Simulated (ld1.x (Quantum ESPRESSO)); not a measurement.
How hard is this copper (Cu) TM potential?

```
Element                 : copper
Generator               : ld1.x (Quantum ESPRESSO) 7.5
Type                    : norm-conserving Troullier–Martins (Kleinman–Bylander form)
Functional              : revPBE
Relativity              : scalar-relativistic
Frozen core             : [Ar]
Valence charge          : 11
Reference configuration : 3d10 4s1 4p0
Partial waves           : 4s (bound): rc 1.90 bohr; 3d (bound): rc 1.25 bohr; 4p (bound, empty): rc 3.55 bohr
Local potential         : the p channel
Core correction         : Bessel-smoothed model core, default radius (core density twice the valence density)
```

The pseudo-atom Hamiltonian at the reference potential is diagonalised in spherical Bessel functions j_l(qr) that vanish at 20 bohr, with q² up to the cutoff. All-electron valence levels (Ry): 4s -0.3313, 3d -0.3643, 4p -0.0502.

**Question.** How do the lowest levels (Ry) of each channel move with the cutoff, and are there ghosts?

**Answer.**

| cutoff (Ry) | s #1 | s #2 | s #3 | d #1 | d #2 | p #1 | f #1 | f #2 | Σ f·Δε (mRy) |
| --- | --- | --- | --- | --- | --- | --- | --- | --- | --- |
| 8 | -14.5935 | -0.3250 | 0.0029 | 0.0585 | 0.1500 | -0.0500 | 0.1091 | 0.2341 | 4234.7 |
| 25 | -18.0691 | -0.3307 | 0.0022 | 0.0585 | 0.1499 | -0.0500 | 0.1091 | 0.2341 | 4228.8 |
| 50 | -18.6775 | -0.3313 | 0.0021 | 0.0583 | 0.1488 | -0.0500 | 0.1091 | 0.2341 | 4226.3 |
| 100 | -18.7138 | -0.3313 | 0.0021 | -0.2530 | 0.0597 | -0.0500 | 0.1091 | 0.2341 | 1113.1 |
| 180 | -18.7141 | -0.3313 | 0.0021 | -0.3640 | 0.0595 | -0.0500 | 0.1091 | 0.2341 | 3.4 |
| 400 | -18.7142 | -0.3313 | 0.0021 | -0.3643 | 0.0595 | -0.0500 | 0.1091 | 0.2341 | 0.0 |

Result: ghost state, extra bound levels that the all-electron valence spectrum of the same l lacks: s at -254.6 eV (a true bound ghost makes a file unfit for plane-wave use); 10 mRy is reached at 160 Ry and 1 mRy at 300 Ry.

2 of 7 tests not solved or not reliable.

Run time: the run behind this took 2 s of wall time on one thread (processor not recorded).
